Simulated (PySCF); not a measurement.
H₄P₂, charge +1, doublet (typed; the unrestricted solution is spin-contaminated), at a GFN2-xTB geometry (a state made from the parent by changing its charge; the spin is typed, not shown lowest), with bond 5-2 at 2.0 times its length.

Input for PySCF:
```python
from pyscf import gto, scf, dft

mol = gto.M(
    atom='''
P    -0.992848   -0.377627   -0.021645
P     0.992848    0.377627    0.021645
H    -1.625562    0.270206    1.043135
H    -1.588321    0.294713   -1.092691
H     2.183794   -0.967054    2.163738
H     1.625562   -0.270206   -1.043135
''',
    basis='6-311g**',
    charge=1,
    spin=1,
    verbose=4,
)

mf = dft.UKS(mol)
mf.xc = 'm062x'
mf.kernel()
mf.analyze()
```

Estimate the nuclear repulsion energy that M062X/6-311G** run with PySCF returns for this input.

87.3445 Eh

Estimate the total energy that M062X/6-311G** returns for this input.

-684.6075 Eh

What is the computed <S^2> (M062X/6-311G**)?

1.049

Give the number of basis functions at the level M062X/6-311G**.

76

These values belong to the state on which the SCF converged, which isn't shown to be the lowest.

Roughly what does it cost on one core?

roughly 24 core-seconds.
